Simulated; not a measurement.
`C=C(F)C(F)(F)F` + H₂ → `C=CC(F)(F)F` + H–F at 700 K and 1 bar (hydrogenolysis of a C–F bond).

Computed with an electronic-structure code on PBE0-D4/def2-TZVP structures; ΔE is electronic, products minus reactants. CCSD(T)/CBS is the MP2 limit (def2-TZVPP, def2-QZVPP) plus CCSD(T) − MP2 in def2-TZVPP, frozen cores. This one scheme is used for every species.

```json
{"species": "`C=C(F)C(F)(F)F`", "CCSD(T)/CBS energy (Eh)": "-514.49778", "H − E (kJ/mol)": "203.1", "S (J/(mol·K))": "444.6"}
{"species": "H₂", "CCSD(T)/CBS energy (Eh)": "-1.17544", "H − E (kJ/mol)": "46.8", "S (J/(mol·K))": "155.3"}
{"species": "`C=CC(F)(F)F`", "CCSD(T)/CBS energy (Eh)": "-415.32046", "H − E (kJ/mol)": "217.6", "S (J/(mol·K))": "417.9"}
{"species": "H–F", "CCSD(T)/CBS energy (Eh)": "-100.39570", "H − E (kJ/mol)": "45.2", "S (J/(mol·K))": "198.5"}
```

H − E and S are ideal-gas, rigid-rotor, harmonic terms from PBE0-D4/def2-TZVP. For small species the MP2-based limit differs from directly extrapolated CCSD(T) by up to some mEh (0.8 for H₂); such offsets cancel only in part. 1 Eh = 2625.50 kJ/mol, R = 8.31446 J/(mol·K).

By hand: ΔE, ΔH, ΔS and ΔG.

ΔE = (-415.32046) + (-100.39570) − (-514.49778) − (-1.17544) = -0.04294 Eh = -112.7 kJ/mol. Δ(H − E) = 217.6 + 45.2 − 203.1 − 46.8 = 12.9, so ΔH = -99.8 kJ/mol. ΔS = 417.9 + 198.5 − 444.6 − 155.3 = 16.5 J/(mol·K). ΔG = -99.8 − 700 × (16.5)/1000 = -111.3 kJ/mol.

By hand: the equilibrium constant, and the temperature at which ΔG would vanish if ΔH and ΔS stayed fixed.

log₁₀ K = −ΔG/(RT ln 10) = 8.3. ΔH and −TΔS have one sign here, so there is no such temperature.

ΔH outweighs TΔS. A doubt of 5 kJ/mol in ΔE shifts log₁₀ K by 0.4 here. These are equilibria of isolated gas molecules and say nothing of rates. Largest T1 diagnostic: 0.012 (customary marks: 0.02 for closed shells, 0.045 for open ones).

Wall times of runs on species here (2 to 9 atoms): CCSD(T)/def2-QZVPP single point (2 runs), 0.15 to 0.75 s each on 2 threads; PBE0-D4/def2-TZVP relaxation (4 runs), 0.15 to 55 s each on 2 to 4 threads; MP2/def2-QZVPP single point (2 runs), 16 to 20 s each on 4 threads; CCSD(T)/def2-TZVPP single point (4 runs), 0.1 s to 3.3 min each on 2 to 4 threads. The processor was Arm Neoverse V1 (where recorded). Some hosts were shared with other jobs. The program was a development build.
